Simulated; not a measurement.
CH$_{4}$F$_{2}$NSi (`[CH2][Si](N)(F)F`) radical. The species carries charge 0 and has multiplicity 2.

```xyz
9

C     0.115   -0.868    1.278
Si    0.421    0.355   -0.039
N    -0.720    0.253   -1.278
F     0.512    1.781    0.668
F     1.839    0.176   -0.738
H    -0.202   -1.883    1.064
H     0.269   -0.642    2.328
H    -1.707    0.212   -1.087
H    -0.527    0.616   -2.196
```

Q: List the harmonic frequencies (cm⁻¹, unscaled) at PBE0-D4/def2-TZVP. (An estimate is asked.)

A: The calculation gave: 116, 158, 217, 267, 309, 347, 352, 375, 618, 724, 745, 794, 899, 949, 966, 1396, 1579, 3157, 3253, 3619, 3715.

Q: Is this a minimum?

A: Yes, all 21 modes are real.

Q: Give the ideal-gas thermochemistry at 298.15 K and 1 bar (rigid rotor, harmonic oscillator; point group C1, symmetry number 1).

A: Zero-point energy 146.9 kJ/mol; H(298) − E = 168.3 kJ/mol; entropy 346.6 J/(mol·K), of which translation 165.8, rotation 109.6, vibration 65.5, electronic 5.8; G(298) − E = 64.9 kJ/mol.

Q: And at 400, 500, 600, 800 and 1000 K?

A: 
| T (K) | H − E (kJ/mol) | S (J/mol/K) | G − E (kJ/mol) |
| --- | --- | --- | --- |
| 400 | 180.4 | 381.5 | 27.8 |
| 500 | 193.7 | 411.1 | -11.9 |
| 600 | 208.0 | 437.1 | -54.3 |
| 800 | 238.7 | 481.2 | -146.3 |
| 1000 | 271.5 | 517.8 | -246.3 |

Wall-clock times of runs on this molecule (9 atoms): PBE0-D4/def2-TZVP relaxation, 25 s; PBE0-D4/def2-TZVP vibrational analysis, 77 s. They ran on 4 threads (processor not recorded). The program was a development build.
